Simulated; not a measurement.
Reactions of C$_{3}$H$_{9}$NO, SMILES `CNC(C)O`.

Computed with an electronic-structure code on PBE0-D4/def2-TZVP structures; ΔE is electronic, products minus reactants. CCSD(T)/CBS adds triple-zeta CCSD(T) − MP2 to the extrapolated MP2 energy (def2 sets, frozen cores). This one scheme is used for every species. Functionals use def2-TZVPP. def2 core potentials past Kr. For Ge, Sn outer-core shells are correlated without core-valence functions, which leaves a few kJ/mol of doubt a bond. Scalar relativity is left out up to krypton. One conformer a species, not always the lowest.

```tsv
reaction	CCSD(T)/CBS(def2) (kJ/mol)
`CNC(C)O` + `[OH][Sn][F]` → `C[O][Sn][F]` + `CC(N)O`	?
`CNC(C)O` + `N[SiH3]` → `CC(O)N[SiH3]` + CH₃NH₂	?
`CNC(C)O` + `C=C(O)O` → `C=C(O)OC` + `CNCO`	56
`CNC(C)O` + `[OH][GeH]` → `C[O][GeH]` + `CNCO`	69
`CNC(C)O` + `NC=O` → `CC(O)NC=O` + CH₃NH₂	6
`CNC(C)O` + `C1=NC1` → `CC1=NC1` + `CC(N)O`	-68
```

Problem. Fill in the missing values. (Best estimate.)

Solution. Computed: `CNC(C)O` + `[OH][Sn][F]` → `C[O][Sn][F]` + `CC(N)O`: +13.6 kJ/mol; `CNC(C)O` + `N[SiH3]` → `CC(O)N[SiH3]` + CH₃NH₂: +6.5 kJ/mol.

Largest T1 diagnostic: 0.018, for `[OH][Sn][F]`.

Wall times of runs on species here: CCSD(T)/def2-TZVPP single point (16 runs), 1.8 s to 4.7 min each. They ran on 2 to 4 threads of various AMD EPYC, Arm Neoverse and Intel Xeon processors (where recorded), plus one NVIDIA H100 GPU for one of the runs. Some shared hosts and GPUs; development build.
